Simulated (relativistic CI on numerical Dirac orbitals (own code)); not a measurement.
**Rf74+: sensitivity of the levels to the model**

Base calculation: Dirac-Coulomb-Breit CI, KLI orbitals optimised for each configuration, model QED (radiative potential, 1s self-energy scaled to tabulated hydrogen-like ionisation energies), unscaled Slater integrals.

Configurations in the expansion (outside the closed core [Ar]): 3d10 4s2, 3d10 4s 4p, 3d10 4p2, 3d10 4s 4d, 3d10 4s 4f, 3d10 4d2, 3d10 4p 4d, 3d10 4f2, 3d10 4p 4f, 3d10 4d 4f, 3d10 4s 5s, 3d10 4s 5p, 3d10 4s 5d, 3d10 4s 5f, 3d10 4s 5g, 3d10 4s 6s, 3d10 4s 6p, 3d9 4s2 4p, 3d10 4s 6d, 3d10 4s 6f, 3d10 4s 7s, 3d9 4s2 4d, 3d9 4s2 4f, 3d9 4s2 5s, 3d9 4s2 5p, 3d9 4s2 5d. Double excitations out of closed p, d and f shells are left out; levels of such configurations are missing from the list, as are those of other unlisted configurations, and high levels can miss mixing partners. These lack a partner that the ground configuration has and come out too high: 3d9 4s2 4p, 3d9 4s2 4d, 3d9 4s2 4f, 3d9 4s2 5s, 3d9 4s2 5p.

The lowest level and the first level of each name with at least 55 % of one term (blank where a level has no safe partner in the second run):

```
           Level  Base (eV)  Shift (eV)
   3d10 4s2 1S_0       0.00        0.00
3d10 4s 4p 3P°_0     164.92       +0.08
3d10 4s 4p 3P°_1     178.52       +0.08
   3d10 4p2 3P_0     373.98       +0.15
3d10 4s 4p 3P°_2     797.19       +0.08
3d10 4s 4p 1P°_1     824.04       +0.08
   3d10 4p2 3P_1     994.07       +0.15
   3d10 4p2 1D_2     995.96       +0.15
 3d10 4s 4d 3D_1    1066.80       +0.25
 3d10 4s 4d 3D_2    1075.90       +0.24
 3d10 4s 4d 3D_3    1187.31       +0.25
 3d10 4s 4d 1D_2    1201.08       +0.24
3d10 4p 4d 3F°_2    1240.01       +0.32
3d10 4s 4f 3F°_2    1460.89       +0.89
3d10 4s 4f 3F°_3    1463.38       +0.89
3d10 4s 4f 3F°_4    1497.99       +0.89
3d10 4s 4f 1F°_3    1506.33       +0.88
   3d10 4p2 3P_2    1628.34       +0.18
 3d10 4p 4f 3G_3    1642.03       +0.96
   3d10 4p2 1S_0    1643.68       +0.15
3d10 4p 4d 3P°_0    1889.35       +0.32
3d10 4p 4d 3P°_1    1891.43       +0.32
```

At this charge energies of transitions that change n are usually good to better than 1 %, and those within a shell (Δn = 0) to a few per cent.

Task: One thing was changed in a second run, which moved the levels as shown. Which?
A. configuration mixing switched off
B. P86 correlation estimate
C. Breit term removed
D. QED terms removed

Result: B. P86 correlation estimate. A correlation estimate moves all levels of a configuration together before mixing; mixed levels move by a weighted share.

LS names give the leading component of a level, which can be under half, so a name can repeat, a term be missing and a line seem to break the LS rules.

Cost: two timed runs behind this needed 2.2 s of wall time each, on one thread of Arm Neoverse V1. The hosts were shared, so the times are rough.
